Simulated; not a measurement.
C$_{2}$H$_{6}$F$_{2}$GeO, SMILES `CC[O][GeH]([F])[F]`, 12 atoms. Total charge 0; spin multiplicity 1. Correlated methods include outer-core shells of Ge, which these sets cover unevenly. Scalar relativity is left out up to krypton. All runs use 2 threads of an AMD EPYC 7R13 on a shared host and a share of an NVIDIA H100 80 GB. Correlated methods freeze the cores. Open-shell runs search over several starts.

**Question.** How many basis functions does each run have, and how long does it take? RKS PBE0-D4/def2-QZVPP energy; UKS ωB97X-V/def2-TZVPP energy of the cation; RKS PBE0-D4/def2-SVP energy; UKS ωB97M-V/def2-TZVPP energy of the cation; RHF-CCSD(T)/def2-SVP energy; RHF-CCSD(T)/def2-TZVPP energy; RKS ωB97M-V/def2-SVP energy; UHF-MP2/def2-QZVPP energy of the cation; UKS r2SCAN-D4/def2-TZVPP energy of the cation; RKS ωB97M-V/def2-QZVPP energy; RKS BHLYP-D4/def2-TZVPP energy; UKS PBE-D4/def2-TZVPP energy of the cation. (Best estimate.)

**Answer.** The program gave: Other jobs shared the machine, so times are rough.

| level | job | functions | wall time | peak host memory (GiB) |
| --- | --- | --- | --- | --- |
| RKS ωB97M-V/def2-SVP | energy | 132 | 13 s | 0.85 |
| RKS PBE0-D4/def2-SVP | energy | 132 | 16 s | 0.79 |
| RHF-CCSD(T)/def2-SVP | energy | 132 | 17 s | 0.78 |
| RKS BHLYP-D4/def2-TZVPP | energy | 287 | 18 s | 0.85 |
| UKS r2SCAN-D4/def2-TZVPP | energy of the cation | 287 | 18 s | 0.95 |
| UKS ωB97X-V/def2-TZVPP | energy of the cation | 287 | 20 s | 1.1 |
| RKS PBE0-D4/def2-QZVPP | energy | 554 | 21 s | 1.1 |
| UKS ωB97M-V/def2-TZVPP | energy of the cation | 287 | 21 s | 1.1 |
| UKS PBE-D4/def2-TZVPP | energy of the cation | 287 | 21 s | 0.89 |
| RHF-CCSD(T)/def2-TZVPP | energy | 287 | 22 s | 0.85 |
| RKS ωB97M-V/def2-QZVPP | energy | 554 | 23 s | 1.2 |
| UHF-MP2/def2-QZVPP | energy of the cation | 554 | 37 s | 1.2 |
